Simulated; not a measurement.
Effect of the nuclear size on neutral dubnium, [Rn] 5f14 6d3 7s2. Method: Dirac Kohn-Sham, PBE, spin-unpolarised, spherical densities, finite nucleus; open shells are shared between the two j in proportion to 2j + 1; Fermi nuclear charge, rms radius 5.96 fm; computed with a radial shooting solver on a logarithmic mesh with Libxc functionals. The rms radius is varied about that value; shifts are against it.

rms radius (fm)  total energy shift (eV)  density at nucleus (e/bohr^3)  1s1/2 shift (meV)  2s1/2 shift (meV)  6s1/2 shift (meV)  6p1/2 shift (meV)  7s1/2 shift (meV)  6d5/2 shift (meV)  7p1/2 (empty) shift (meV)
4.9527                              -418                      2.171e+07            -154000             -30100               -118              -7.05              -9.38               4.67                       1.30
5.5129                              -187                      1.996e+07             -69100             -13500              -53.1              -3.18              -4.20               2.10                      0.585
5.9599                                 0                      1.878e+07              0.000              0.000              0.000              0.000              0.000              0.000                      0.000
6.4546                               211                      1.764e+07              77900              15200               59.7               3.61               4.73              -2.36                     -0.657
7.128                                504                      1.632e+07             186000              36300                143               8.68               11.3              -5.65                      -1.57

Slopes of the eigenvalues against <r^2> in GHz/fm^2, as finite differences over the two radii next to the reference (eigenvalue slopes, not the field-shift constants of lines): 1s1/2 3150000, 2s1/2 616000, 6s1/2 2420, 6p1/2 146, 7s1/2 192, 6d5/2 -95.7, 7p1/2 (empty) -26.7.

Time and hardware: 5 timed runs behind this took 0.3 to 0.31 s of wall time each (median 0.3 s), on one thread (processor not recorded).
